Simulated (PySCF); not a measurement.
# Mayer bond orders and bond lengths

Species: Cu(acnac)(C2H4), C7H12CuNO (singlet state).
Structure used (PBE0-D3(BJ)/def2-SVP), in Å, numbered top down from 1:
```xyz
22
C7H12CuNO angstrom
Cu    -0.6998   -1.3448    0.0070
O      1.1830   -0.9469   -0.2240
C      1.6414    0.2336   -0.1922
C      3.1332    0.3672   -0.3995
C      0.9031    1.4080    0.0179
C     -0.4923    1.4966    0.2227
C     -1.0688    2.8814    0.3791
N     -1.3045    0.4629    0.2531
H      3.3516    1.0027   -1.2713
H      3.6088    0.8368    0.4751
H      3.5688   -0.6270   -0.5577
H      1.4602    2.3466    0.0183
H     -0.4180    3.5164    0.9964
H     -2.0685    2.8527    0.8372
H     -1.1573    3.3639   -0.6077
H     -2.2707    0.7332    0.4111
C     -0.9358   -3.3287   -0.1571
C     -2.1595   -2.7133    0.0559
H     -0.6084   -3.6064   -1.1641
H     -0.3826   -3.7919    0.6663
H     -2.6103   -2.6869    1.0536
H     -2.8377   -2.5012   -0.7774
```

Bond orders from the PBE0/pcSseg-1 (pcSseg-2 on Cu) density (PySCF). Isolated species at its PBE0-D3(BJ)/def2-SVP geometry, gas phase.

(1) Set the Mayer orders of the bonds between heavy atoms beside their lengths.

Results:

(1) 
```tsv
bond	length (Å)	Mayer order
Cu1–O2	1.938	0.328
Cu1–N8	1.922	0.343
Cu1–C17	2.005	0.570
Cu1–C18	2.002	0.593
O2–C3	1.267	1.455
C3–C4	1.512	1.044
C3–C5	1.403	1.321
C5–C6	1.413	1.262
C6–C7	1.508	1.054
C6–N8	1.315	1.516
C17–C18	1.386	1.472
```

By pair of heavy elements: C–Cu: lowest Cu1–C17 (0.570, 2.005 Å), highest Cu1–C18 (0.593, 2.002 Å). C–C: lowest C3–C4 (1.044, 1.512 Å), highest C17–C18 (1.472, 1.386 Å).

**Question.** And the bonds to hydrogen?

**Answer.** C–H: 0.93 to 0.96 (11 bonds); H–N: 0.92 (1 bond).

**Question.** Sum the orders of all bonds at each heavy atom with more than one neighbour.

**Answer.** Cu1 1.834, O2 1.783, C3 3.820, C4 3.905, C5 3.542, C6 3.832, C7 3.902, N8 2.781, C17 3.910, C18 3.931. Orders between atoms that aren't bonded are not in these sums.

For a closed shell the Mayer order of atoms A and B is Σ (PS)μν (PS)νμ over the basis functions μ on A and ν on B, with P the density and S the overlap matrix.

Run time: the PBE0/pcSseg-1 Cu:pcSseg-2 NMR shielding run behind this (22 atoms in its input) took 82 s (wall time) on 2 threads of Intel Xeon Platinum 8559C, with a peak memory of 2.2 GiB. The host was shared, so the time is rough.
